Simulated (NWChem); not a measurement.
|  | SMILES | formula | geometry optimised at |
|---|---|---|---|
| A | C=CBr | C2H3Br | PBE0/def2-SVP |
| B | FC(F)(F)C(F)(F)F | C2F6 | PBE0/def2-SVP |
| C | FC(F)(F)Cl | CClF3 | PBE0/def2-SVP |
| D | [Si]=S | SiS, singlet | PBE0/def2-SVP |

### Question
Rank by dipole moment, lowest first, as NWChem gives it at CAM-B3LYP/def2-TZVPD. Flexible species stand in one conformer each, which need not be the lowest.

### Answer
B (0.00 D), C (0.39 D), A (1.45 D), D (1.97 D)
